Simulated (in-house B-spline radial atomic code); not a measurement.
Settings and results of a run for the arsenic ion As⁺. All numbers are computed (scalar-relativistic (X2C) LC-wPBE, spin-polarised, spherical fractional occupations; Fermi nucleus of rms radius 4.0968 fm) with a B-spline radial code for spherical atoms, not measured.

Command:
```bash
python run_scf.py task.json out
```
Settings (nuclear radius in fm, mass in u):
```
Z                33
configuration    [Ar] 3d10 4s2 4p2
hamiltonian      x2c
method           lc_wpbe
spin_polarised   True
nucleus          fermi
rms_radius       4.0968
atomic_mass      74.92159
speed_of_light   137.035999084
```

Output (hartree, bohr):
```
 radial grid: 82 intervals, B-splines of order 8, outer radius 60 bohr

 iter        energy (Eh)    residual
    1       -2259.348223    3.80e-01
    2       -2259.776363    1.11e-01
    3       -2260.059544    1.66e-02
    4       -2260.061109    7.67e-03
    5       -2260.061567    1.12e-03
    6       -2260.061581    2.52e-04
    7       -2260.061583    1.69e-04
    8       -2260.061584    1.63e-05
    9       -2260.061584    2.65e-06
   10       -2260.061584    2.84e-07

 total energy                     -2260.06158
 kinetic                            2310.8129
 electron-nucleus                  -5444.3977
 Hartree                             957.2098
 exact exchange                       -6.8076
 exchange-correlation                -76.8790

 orbital      occ     eigenvalue          <r>       <r^2>       <1/r>       r_max
 1s up      1.000      -430.8102    0.0450977  0.00274971     34.1795     0.02927
 1s down    1.000      -430.8070    0.0450974  0.00274968     34.1797     0.02927
 2s up      1.000       -55.1707      0.20242   0.0483917     7.48821        0.17
 2s down    1.000       -55.1696     0.202418   0.0483905     7.48812        0.17
 2p up      3.000       -48.4415     0.177072    0.038418     7.23201      0.1362
 2p down    3.000       -48.4389     0.177075   0.0384188     7.23183      0.1362
 3s up      1.000        -7.5808     0.598216    0.412588     2.40471      0.5218
 3s down    1.000        -7.5765      0.59807    0.412285     2.40485      0.5219
 3p up      3.000        -5.4975     0.617585    0.448515      2.2333      0.5213
 3p down    3.000        -5.4926     0.617422     0.44815     2.23342      0.5214
 3d up      5.000        -2.0661     0.679078    0.583755     1.90584      0.4776
 3d down    5.000        -2.0585     0.675072    0.574497     1.91174      0.4775
 4s up      1.000        -1.0790      1.89692     4.11508    0.693095       1.613
 4s down    1.000        -0.9726      1.86451     3.98298     0.70959       1.581
 4p up      2.000        -0.5739      2.30651     6.15373    0.561828       1.913
```

Time taken, with all properties: 2 s on 1 thread of Intel(R) Xeon(R) 6975P-C, on a shared host.

Caution: exact exchange at fractional occupations of open shells leaves self-interaction of up to several eV.

One-electron X2C: radii and densities carry no picture-change correction, so inner-shell <1/r> comes out high (for 1s by about 2 % at Z = 33, 5 % at 54, 10 % at 75, 30 % at 118) and <r> low.
